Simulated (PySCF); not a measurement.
Vertical excitation energies

C₆H₈F₂.
Numbering: `[CH3:1][C:2]([CH3:3])=[CH:4]/[C:5]([F:6])=[CH:7]/[F:8]` (hydrogens: H9, H10, H11 on C1; H12, H13, H14 on C3; H15 on C4; H16 on C7)

Structure used (GFN2-xTB), in Å, numbered top down from 1:
```
atom  x, y, z in Å
C1    -1.803   -0.202   -1.047
C2    -0.774    0.027    0.012
C3    -1.303    0.511    1.327
C4     0.522   -0.202   -0.242
C5     1.637   -0.052    0.663
F6     1.383    0.315    1.936
C7     2.904   -0.270    0.298
F8     3.938   -0.137    1.142
H9    -1.362   -0.575   -1.967
H10   -2.540   -0.923   -0.693
H11   -2.331    0.727   -1.262
H12   -1.124   -0.229    2.107
H13   -0.804    1.428    1.635
H14   -2.371    0.699    1.265
H15    0.817   -0.543   -1.224
H16    3.203   -0.563   -0.695
```

Computed, not measured: TDDFT B3LYP/def2-SVPD, vertical, gas phase, core orbitals frozen in the response (PySCF 2.14.0, density-fitted response routines).

```
state  E (eV)  ν̃ (cm⁻¹)       f  main configurations (H = HOMO, L = LUMO)
   S1    5.38      43370   0.020                               H→L+1 (93%)
   S2    5.43      43760   0.704                                 H→L (95%)
   S3    6.06      48840  0.0002                               H→L+2 (93%)
   S4    6.46      52100  0.0021                               H→L+3 (94%)
   S5    6.63      53450  0.0027                  H→L+4 (54%), H-1→L (45%)
   S6    7.01      56550  0.0005                               H→L+5 (93%)
   S7    7.30      58870  0.0077                               H→L+6 (95%)
   S8    7.40      59680  0.0000                               H-2→L (94%)
```

Triplets, Tamm–Dancoff:

| state | E (eV) | λ (nm) | main configurations (H = HOMO, L = LUMO) |
| --- | --- | --- | --- |
| T1 | 3.07 | 404.0 | H→L (97%) |
| T2 | 5.10 | 243.3 | H-1→L (55%), H→L+4 (36%) |
| T3 | 5.23 | 236.9 | H→L+1 (84%), H→L+2 (8%) |

The lowest singlet comes at 231 nm (519 kJ/mol) in the ultraviolet; it is weak; its leading configuration is HOMO→LUMO+1 (93%). The strongest level in the table is S2 at 5.43 eV (229 nm, f = 0.704). Löwdin shares by element: HOMO carbon 72% or more (atoms not listed hold the other 28%); LUMO carbon 73% or more (atoms not listed hold the other 27%). The listed states span 2.02 eV, and the widest gap between neighbours is 0.63 eV (S2 to S3). Weighted by f, the mean energy of these states is 5.45 eV. Orbital energies (eV): HOMO-3 -10.35, HOMO-2 -9.60, HOMO-1 -8.57, HOMO -6.21, LUMO -0.97, LUMO+1 0.13, LUMO+2 0.68. The window holds the lowest 8 singlets.

One conformer stands for the species.

Cost: the TDDFT B3LYP/def2-SVPD run behind this (16 atoms in its input) took 84 s of wall time on one thread of Arm Neoverse N1, with a peak memory of 0.88 GiB. The host was shared with other jobs, which can slow a run.
